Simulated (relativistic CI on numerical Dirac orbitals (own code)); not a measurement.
Calculated at this level of theory: Dirac-Coulomb-Breit CI, orbitals from a KLI potential per configuration, a model potential for QED, unscaled Slater integrals (own radial code, finite nucleus).

The strongest absorption lines from the ground level of an ion, among the configurations computed and to levels below about 713 eV (vacuum wavelength in nm, gf): 2.0089 (1.7), 2.0116 (3.8), 2.0287 (9.2), 2.0399 (1.6), 2.0677 (8), 2.3776 (0.47), 2.4638 (0.52), 2.7428 (1.3).

Problem. Which ion is it?
A. No⁶⁰⁺
B. Fl⁷²⁺
C. Fl⁷⁰⁺
D. Hs⁶⁶⁺

Solution. B. Fl⁷²⁺ has 42 electrons and the ground level 4s²4p⁶4d⁶ ³F4; the strongest line goes to 4s²4p⁶4d⁵4f ³F°4. The pattern of lines fixes the number of electrons, and along that sequence the line energies rise steadily with the charge (about as its square where n changes within one kind of shell, about linearly where n is kept but much faster in heavy ions where fine structure, which grows about as Z⁴, sets the gap, and irregularly where shells cross), which fixes Z. Configurations outside the model, such as inner-shell arrays, can give stronger lines. At this charge energies of transitions that change n are usually good to better than 1 %, and those within a shell (Δn = 0) to a few per cent.

LS names give the leading component of a level, which can be under half, so a name can repeat, a term be missing and a line seem to break the LS rules.

Run time: the calculation behind this needed 3 s on one thread (processor not recorded).
